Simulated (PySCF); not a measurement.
# Orbital energies and ionisation energy

Species: C₃H₆Cl₂GeO.
Structure used (PBE0-D3(BJ)/def2-SVP), in Å, numbered top down from 1:
```
atom  x, y, z in Å
C1    -1.9779    0.7877   -0.1816
C2    -0.9832   -0.0375    0.5788
O3    -1.0463   -0.2284    1.7679
Ge4    0.6198   -0.8100   -0.3599
C5     2.0935    0.3524    0.2643
Cl6    3.6590   -0.1859   -0.3798
Cl7    1.7245    2.0360   -0.2108
H8    -2.4012    0.2027   -1.0139
H9    -1.4528    1.6476   -0.6294
H10   -2.7762    1.1375    0.4881
H11    0.8692   -2.2361    0.1502
H12    0.5981   -0.7320   -1.8948
H13    2.1718    0.3473    1.3588
```

Level: wB97X-D/def2-SVPD (PySCF). Frontier orbitals with their largest atomic shares (Löwdin; up to four atoms above 4 %):

| orbital | ε (eV) | main atoms |
| --- | --- | --- |
| HOMO−3 | -11.37 | Cl6 45 %, Cl7 31 %, C5 14 % |
| HOMO−2 | -10.93 | Cl6 50 %, Cl7 42 % |
| HOMO−1 | -10.20 | Cl7 31 %, Cl6 24 %, C5 19 %, Ge4 12 % |
| HOMO | -9.03 | ? |
| LUMO | 0.27 | C2 33 %, O3 27 %, Ge4 12 %, C1 7 % |
| LUMO+1 | 1.36 | Cl7 37 %, C5 20 %, Cl6 18 %, Ge4 6 % |
| LUMO+2 | 1.78 | Ge4 32 %, Cl6 11 %, C5 9 %, H12 8 % |

Question: What vertical ionisation energy does ΔSCF give, and how far is −ε(HOMO) from it?

Answer: ΔSCF: 9.21 eV (889 kJ/mol; threshold wavelength 135 nm); ⟨S²⟩ of the doublet left behind is 0.757, against 0.75 for a pure doublet. −ε(HOMO) is 9.03 eV, 0.18 eV below it. In exact Kohn–Sham theory the two would be equal; wB97X-D (range-separated hybrid) comes within 0.18 eV of that here. Holes in the HOMO−1 and HOMO−2 were tried too where these lie within 1.2 eV of the HOMO; the lowest converged state counts.

Question: On which atoms does the HOMO lie?

Answer: O3 (carbonyl oxygen) 45 %, C2 (carbonyl carbon) 18 %, Ge4 (germanium bonded to 2 C and 2 H) 14 %, C1 (methyl carbon next to a carbonyl) 10 %. The HOMO−1 lies 1.17 eV lower.

Question: With α = 97.9 au, estimate the like-pair dispersion coefficient by London's formula C6 = (3/4)α²I.

Answer: I = 0.3384 Eh, so C6 ≈ 2430 au; the Casimir–Polder integral at the same level gives 3730 au, 1.53 times as much.

Question: What total energies stand behind the ΔSCF value?

Answer: E(N) = -3189.86393 Eh and E(N − 1) = -3189.52550 Eh at the same geometry, 0.33843 Eh apart.

Question: Shift the occupied levels rigidly so that −ε(HOMO) equals the ΔSCF value. What binding energies result?

Answer: The shift is +0.18 eV: HOMO 9.21, HOMO−1 10.38, HOMO−2 11.11, HOMO−3 11.55 eV. A rigid shift is only a rough guide to the deeper ionisations.

Question: What kinetic energy would electrons from this vertical process carry with 118.2 nm light (10.49 eV)?

Answer: 10.49 − 9.21 = 1.28 eV.

Geometry: PBE0-D3(BJ)/def2-SVP, one conformer, isolated molecule. The calculation is non-relativistic, for germanium too.

wB97X-D is run here without its empirical dispersion term; that term would change no orbital, density or response property at a fixed geometry.

Run time: the TDDFT wB97X-D/def2-SVPD run behind this (13 atoms in its input) took 6.1 min on one thread of Arm Neoverse N1, with a peak memory of 1 GiB. The host was shared, so the time is rough.
